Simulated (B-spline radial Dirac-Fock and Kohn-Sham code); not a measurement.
**Rf⁷⁴⁺: scattering cross sections and density moments**

System: Rf⁷⁴⁺, configuration [Ar] 3d10 4s2 (predicted ground configuration).

Calculated with a B-spline atomic structure program, using Dirac-Fock densities.

| Property | Result |
| --- | --- |
| Sum of ⟨r⟩ | 2.985 bohr |
| Sum of ⟨r²⟩ | 0.4410 bohr² |
| Sum of ⟨1/r⟩ | 801.28 per bohr |
| Langevin diamagnetic susceptibility | -0.349 × 10⁻⁶ cm³/mol |
| Lamb shielding (α²/3)Σ⟨1/r⟩ | 14220 ppm |

Coherent scattering is the Thomson cross section weighted by f₀², without anomalous dispersion; incoherent scattering is Klein-Nishina weighted by S. The Lamb formula is the non-relativistic shielding expression. Electron correlation is left out. A dash stands where the photon energy is too low for the impulse approximation behind that column.

```csv
hν (keV),coherent (b),incoherent (b),incoherent per electron (b)
1,598.3,–,–
10,559.2,–,–
17.4793,492.3,–,–
20,466.6,–,–
50,219.9,5.542,0.185
200,28.79,9.200,0.307
500,5.851,7.845,0.261
1000,1.618,6.066,0.202
```

Incoherent scattering overtakes coherent scattering between 200 and 500 keV.
